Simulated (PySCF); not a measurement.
Computed XPS line lists of a few unrelated compounds.

Computed with delta-SCF UKS SCAN, pcX-2 on the ionised atom, pcseg-1 elsewhere, spin-free X2C in PySCF 2.14.0. Geometries: PBE0-D3(BJ)/def2-SVP; isolated species, one conformer each.

Line lists (1s up to Mg, 2p3/2 beyond; areas count atoms within a level, one atom standing for each set equivalent by bonding):
1. C 1s: 290.06 (area 3), 290.42 (area 3), 290.92 (area 1) eV
2. C 1s: 290.23 (area 1), 290.34 (area 1) eV; Si 2p3/2: 106.10 (area 1), 106.11 (area 1), 106.42 (area 1), 106.74 (area 1) eV
3. C 1s: 292.32 (area 1), 292.55 (area 1), 293.06 (area 1) eV; N 1s: 405.16 eV; Cl 2p3/2: 207.23 eV

Structures:
A. `C=CC(C=C)C=C`
B. `C(=C/C#N)/Cl`
C. `C#C[SiH2][SiH2][SiH2][SiH3]`

Which list belongs to which compound?

- 1 = A: no other candidate has this set of levels. C 1s: 290.06 terminal =CH2 carbon (×3), 290.42 alkene CH carbon (×3), 290.92 allylic carbon.
- 2 = C: no other candidate has this set of levels. C 1s: 290.23 alkyne carbon, 290.34 terminal alkyne carbon; Si 2p3/2: 106.10 SiH2 silicon, 106.11 SiH2 silicon, 106.42 SiH3 silicon, 106.74 SiH2 silicon.
- 3 = B: no other candidate has this set of levels. C 1s: 292.32 alkene CH carbon, 292.55 nitrile carbon, 293.06 vinylic C–Cl carbon; N 1s: 405.16 nitrile nitrogen; Cl 2p3/2: 207.23 vinyl chlorine.

The 2p values aren't plain energy differences: one relaxed spin-free 2p hole is combined with a matrix within the shell (ground-state 2p orbital-energy differences and spin–orbit coupling). 2p3/2, the mean of its two sublevels, lies a third of the splitting below the shell's mean and 2p1/2 two thirds above it; the statistical areas are 2:1. 2 of these hole states are spin-contaminated (⟨S²⟩ up to 0.87, against 0.75; counted from 0.85) and less certain.

Cost: 3 timed runs behind this (inputs of 7 to 17 atoms) needed 21 s to 2.4 min of wall time each, on one thread (processor not recorded).
